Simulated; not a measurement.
Consider the ligand exchange at the Si–C bond: `FCC[SiH3]` + `O[Si]1(O)CO1` → `O[Si]1(O[SiH3])CO1` + `CCF`.

Isolated molecules relaxed with PBE0-D4/def2-TZVP; ΔE leaves out vibrations. CBS: MP2 limit from def2 TZ/QZ plus the TZ coupled-cluster correction, frozen cores. DFT in def2-TZVPP. One conformer a species, not always the lowest.

```json
{"level": "r2SCAN-D4", "ΔE (kcal/mol)": "-26.5"}
{"level": "ωB97M-V", "ΔE (kcal/mol)": "-26.4"}
{"level": "r2SCAN", "ΔE (kcal/mol)": "-26.4"}
{"level": "HF/def2-TZVPP", "ΔE (kcal/mol)": "-32.7"}
{"level": "CCSD/def2-TZVPP", "ΔE (kcal/mol)": "-27.8"}
{"level": "CCSD(T)/def2-TZVPP", "ΔE (kcal/mol)": "-27.0"}
{"level": "MP2/CBS(def2)", "ΔE (kcal/mol)": "-27.5"}
{"level": "CCSD/CBS(def2)", "ΔE (kcal/mol)": "-28.0"}
```

Task: What does CCSD(T)/CBS give? (An estimate is asked.)

Result: The calculation gave: -27.2 kcal/mol. The listed levels differ from it by 0.7, 0.8, 0.8, -5.5, -0.6, 0.2, -0.3, -0.8 kcal/mol.

Largest T1 diagnostic among the species: 0.012.

From PBE to PBE0 (25 % exact exchange), in def2-TZVPP and without D4, ΔE moves by −1.4 kcal/mol. In def2-TZVPP, CCSD(T) changes the Hartree–Fock value by +5.7 kcal/mol (the triples alone add +0.8 kcal/mol) and MP2 changes it by +5.4 kcal/mol.

CCSD(T)/CBS has its own doubt, a few kJ/mol and more with outer-core shells, so smaller differences from it don't rank the levels.

Wall times of runs on species here (8 to 12 atoms): PBE0-D4/def2-TZVPP single point (4 runs), 1.6 to 4.1 s each on 2 threads, plus one NVIDIA H100 GPU for one of the runs; PBE0-D4/def2-TZVP vibrational analysis (3 runs), 30 s to 3.3 min each on 2 threads. They ran on AMD EPYC 7R13 or Arm Neoverse V1 (where recorded). Some hosts and some GPUs were shared with other jobs. The program was a development build.
